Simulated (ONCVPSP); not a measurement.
# Cutoff test, thorium (Th), ONCV

thorium (Th), optimised norm-conserving Vanderbilt (ONCV), made with ONCVPSP 4.0.1 (PBE, scalar-relativistic). Core [Rn], reference 6d2 7s2. Waves: 7s: rc 3.15 bohr, ncon 4, nbas 8, qcut 1.8 1/bohr, 2 projectors, debl 3.6 Ha; p scattering state at 0.09 Ha: rc 3.80 bohr, ncon 3, nbas 7, qcut 2.1 1/bohr, 1 projector; 6d: rc 4.00 bohr, ncon 4, nbas 9, qcut 3.5 1/bohr, 2 projectors, debl 1.9 Ha; f scattering state at 0.4 Ha: rc 4.10 bohr, ncon 3, nbas 6, qcut 2.9 1/bohr, 1 projector. Local part: polynomial inside 3.05 bohr (lpopt 5, dvloc0 0 Ha). Core correction: none.

In the p channel the program set the typed energies aside and used 0.050 Ha. In the f channel the program set the typed energies aside and used -0.140 Ha.

For each optimised wave give the share of its norm inside rc, the residual kinetic energy above qcut (Ha) and the cutoffs (Ha) for errors of 10, 1, 0.1 and 0.01 mHa per electron.

| wave | norm inside rc | residual KE | 10 mHa | 1 mHa | 0.1 mHa | 0.01 mHa |
| --- | --- | --- | --- | --- | --- | --- |
| 7s | 0.255 | 1.0e-03 | 1.0 | 1.7 | 5.7 | 16.3 |
| s projector 2 | 0.194 | 7.6e-01 | 12.2 | 21.9 | 25.0 | 30.4 |
| p projector 1 | 0.364 | 1.0e-04 | 1.0 | 1.5 | 2.3 | 13.1 |
| 6d | 0.785 | 1.3e-06 | 3.0 | 4.0 | 4.8 | 5.5 |
| d projector 2 | 0.256 | 3.4e-04 | 4.1 | 5.4 | 9.8 | 22.0 |
| f projector 1 | 0.986 | 9.6e-03 | 4.3 | 9.9 | 22.0 | 49.4 |

The occupied waves need 4.0 Ha and 5.7 Ha for 1 and 0.1 mHa. The cutoffs count occupied waves only; projector 2 of the s channel, the hardest unoccupied one, needs 22 Ha at the loose tolerance. 2 of 4 tests not solved or not reliable.

Run time: the ONCVPSP run behind this took 5.8 s of wall time on one thread (processor not recorded).
